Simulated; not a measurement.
Input (RI-MP2/def2-TZVPP):
A basis named .json is the Basis Set Exchange file of that set.

Input:
```yaml
crystal:
  periodic: [false, false, false]
  atoms:
    - {symbol: Sc, position_ang: [-0.00000000, -0.00000000, -0.45833916]}
    - {symbol: O, position_ang: [0.00000000, 0.00000000, 1.20314028]}
basis:
  gaussian:
    orbitals: def2-TZVPP
    fitting: {mean_field: def2-universal-jkfit, correlation: def2-TZVPP-RIFIT.json}
magnetization: {spin_polarized: true, initial_magnetization: 1}
correlation: {method: mp2, electrons: outside_noble_gas}
```

End of the output:

```
integrals: 0.03 GiB planned
341 factors; integrals over basis functions are off by at most 8.8e-1 eV
292 factors; integrals over basis functions are off by at most 9.3e1 eV
mean field: 0.16 GiB planned
mean field evaluation 1: about -22702.4049 eV, gradient 4.7e1 eV
mean field evaluation 2: about -22684.8631 eV, gradient 8.5e1 eV
mean field evaluation 4: about -22712.0679 eV, gradient 1.6e0 eV
mean field evaluation 8: about -22712.1437 eV, gradient 1.8e-2 eV
mean field evaluation 16: about -22712.1432 eV, gradient 1.1e-1 eV
mean field evaluation 32: about -22710.0478 eV, gradient 1.8e-1 eV
mean field evaluation 64: about -22708.5326 eV, gradient 6.6e0 eV
mean field evaluation 96: about -22712.1437 eV, gradient 6.5e-6 eV
mean field -22712.14369856 eV, -834.6558860780 hartree, gradient 6.5e-6 eV, S^2 0.755248; 5 other end points of the search recorded, 0 dependent functions left out
10 core orbitals not correlated
reference -22712.14369856 eV, -834.6558860780 hartree; 5, 4 occupied and 80, 81 virtual orbitals, 292 factors
second order -8.87667185 eV of doubles, -0.00000000 eV of singles
Total energy: -22721.02037041 eV, -834.9820977517 hartree
```

The spin state was set by rule; other spins were not relaxed.
